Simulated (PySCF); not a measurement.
These 3 structures share the formula C5H7FO4. Computed with PBE0-D3(BJ)/def2-SVP geometry optimisation, gas phase (PySCF). One conformer each; no zero-point energy, no entropy. No frequencies were run at this level. Point groups hold within 0.08 Å.

**Question.** Rank from lowest to highest electronic energy at this level (kcal/mol).
A. `[CH3:1][C:2](=[O:3])[C:4]1([F:5])[O:6][CH2:7][O:8][CH2:9][O:10]1` with C1–C2–C4–F5 -178°, C2–C4–O6–C7 -170°, C4–O6–C7–O8 54°, O6–C7–O8–C9 -58°, C7–O8–C9–O10 58°
B. `[CH3:1][CH2:2][O:3][C@@:4]1([F:5])[CH2:6][O:7][C:8](=[O:9])[O:10]1` with C1–C2–O3–C4 173°, C2–O3–C4–F5 59°
C. `[CH3:1][C:2](=[O:3])[O:4][C@@H:5]1[O:6][CH2:7][O:8][C@H:9]1[F:10]` with C1–C2–O4–C5 176°, C2–O4–C5–O6 -92°, O4–C5–O6–C7 -90°, C5–O6–C7–O8 -11°, O6–C7–O8–C9 -11°, C7–O8–C9–F10 -92°

**Answer.** B (0.0), C (13.8), A (27.4).

As drawn, the lowest has a C(=O)–O unit, which the highest lacks.

```csv
SMILES,E (Eh),E rel (kcal/mol),dipole (D),point group,"A, B, C (MHz)"
CCO[C@@]1(F)COC(=O)O1,-594.44125,0.0,4.30,C1,"2569, 871.7, 793.9"
CC(=O)O[C@@H]1OCO[C@H]1F,-594.41925,13.8,2.72,C1,"2727, 818.4, 780.4"
CC(=O)C1(F)OCOCO1,-594.39757,27.4,3.14,–,"2532, 1078, 1016"
```

Timing: 3 timed runs behind this (PBE0-D3(BJ)/def2-SVP geometry optimisation; inputs of 17 atoms) took 3.2 to 9 min of wall time each, on one thread of AMD EPYC (where recorded). Some hosts were shared with other jobs.
